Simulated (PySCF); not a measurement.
B(Cl)3(NH3) (BCl₃H₃N), SMILES ClB(Cl)Cl.N (of its parts, which are bonded in the computed structure), neutral, multiplicity 1.

Geometry optimised at PBE0-D3(BJ)/def2-SVP. The structure was generated by enumeration; whether it is a known compound was not checked.

These are PBE0-D3(BJ)/def2-SVP run with PySCF values and carry that method's errors.

Frequencies are harmonic and unscaled.

Modes within 1.5 cm⁻¹ of each other (mostly degenerate sets) share a row, with their intensities summed.

Problem. List the normal modes with their intensities. (The exact figures need the calculation; the answer reports its results.)

Solution. 
```
mode   ν (cm⁻¹)  IR (km/mol)  Raman (Å⁴/amu)  depolarisation  moving atoms (share of kinetic energy)
-----  --------  -----------  --------------  --------------  --------------------------------------
1           167          0.0             0.0               –                                  H 99 %
2–3         204         10.3             3.3            0.75                  Cl 73 %, N 18 %, H 8 %
4–5         287          9.7             2.4            0.75                 Cl 55 %, H 20 %, N 19 %
6           310          9.7             3.4            0.40                 Cl 61 %, N 23 %, B 10 %
7           480         14.8             4.7            0.00                         Cl 57 %, N 32 %
8–9         714        158.7             6.2            0.75          B 43 %, H 32 %, Cl 16 %, N 9 %
10          797         91.2             0.5            0.69                          B 78 %, N 14 %
11–12       987        450.4             0.1               –                  H 44 %, B 42 %, N 12 %
13         1337        200.2             2.7            0.29                          H 82 %, N 18 %
14–15      1593         53.5             8.6            0.75                                  H 96 %
16         3460         24.6           107.6            0.00                                  H 98 %
17–18      3592        132.1           111.4            0.75                           H 92 %, N 8 %
```
